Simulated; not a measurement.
Isolated molecules relaxed with PBE0-D4/def2-TZVP; ΔE leaves out vibrations. CCSD(T)/CBS adds triple-zeta CCSD(T) − MP2 to the extrapolated MP2 energy (def2 sets, frozen cores). This one scheme is used for every species. DFT in def2-TZVPP. def2 core potentials past Kr. For Zr outer-core shells are correlated without core-valence functions, which leaves a few kJ/mol of doubt a bond. Each species was taken in one conformer, which may not be the lowest.

`C[N](C)[Zr]([CH3])([CH3])[F]` + H–F → `[CH3][Zr]([CH3])([F])[F]` + `CNC`  (ligand exchange at a Zr–N bond)

CCSD(T)/CBS gives -103.0 kJ/mol.

(1) Another level gave -133.7 kJ/mol. Which?
A. CCSD(T)/def2-TZVPP
B. BLYP-D4/def2-TZVPP
C. r2SCAN-D4/def2-TZVPP
D. LC-ωPBE/def2-TZVPP

Largest T1 diagnostic among the species: 0.016.

Results:

(1) D. LC-ωPBE -133.7, BLYP-D4 -113.8, CCSD(T)/def2-TZVPP -99.0, r2SCAN-D4 -119.0 kJ/mol.

The D4 term adds +17.1 kJ/mol with B3LYP and +10.2 kJ/mol with PBE0; it sums over pairs of atoms, weighted by their polarisabilities, and B3LYP, whose exchange is more repulsive, gets the larger term. At CCSD(T), def2-SVP lies −10.0 kJ/mol from the extrapolated value and def2-TZVPP +4.0 kJ/mol.

B3LYP here is the variant with VWN-RPA as its local correlation; programs differ in this.

CCSD(T)/CBS has its own doubt, a few kJ/mol and more with outer-core shells, so smaller differences from it don't rank the levels.

Wall times of runs on species here (2 to 19 atoms): BLYP-D4/def2-TZVPP single point (4 runs), 0.15 to 11 s each on 2 to 4 threads, plus one NVIDIA H100 GPU for one of the runs; PBE0-D4/def2-TZVP vibrational analysis (3 runs), 1.2 s to 2.1 min each on 2 to 4 threads. The processor was Arm Neoverse V2 (where recorded). Some hosts and some GPUs were shared, and the program was a development build.
